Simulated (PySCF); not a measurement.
# How methods differ on the electron affinity of Po

Po- [Xe] 4f14 5d10 6s2 6p5 [6p1/2^2 6p3/2^3, M_J = 3/2] → Po [Xe] 4f14 5d10 6s2 6p4 [6p1/2^2 6p3/2^2, M_J = 2], as a difference of total energies. Computed with PySCF 2.14 in x2c-TZVPPall-2c with one added diffuse shell each of s, p, d, f type (12s12p10d4f, 126 functions), with the two-component X2C-1e Hamiltonian. Correlated levels: [Xe] 4f14 frozen; the 54 highest virtual spinors dropped. "Screened" scales the spin-orbit matrix elements by Boettger's factors to mimic the two-electron term; Breit and QED terms are absent.

| method | electron affinity (eV) |
| --- | --- |
| GHF (screened spin-orbit) | 0.496 |
| GMP2 (screened spin-orbit) | 1.350 |
| GCCSD (screened spin-orbit) | 1.273 |

Task: How much does correlation contribute at GMP2 (screened spin-orbit)?

Result: 1.350 − (0.496) = 0.854 eV, measured against GHF (screened spin-orbit).

The labels give the starting determinants; with spin-orbit coupling the two ends relaxed to ⟨J²⟩ = 3.78, ⟨L²⟩ = 2.34, ⟨S²⟩ = 1.09 and ⟨J²⟩ = 6.03, ⟨L²⟩ = 3.00, ⟨S²⟩ = 1.89.
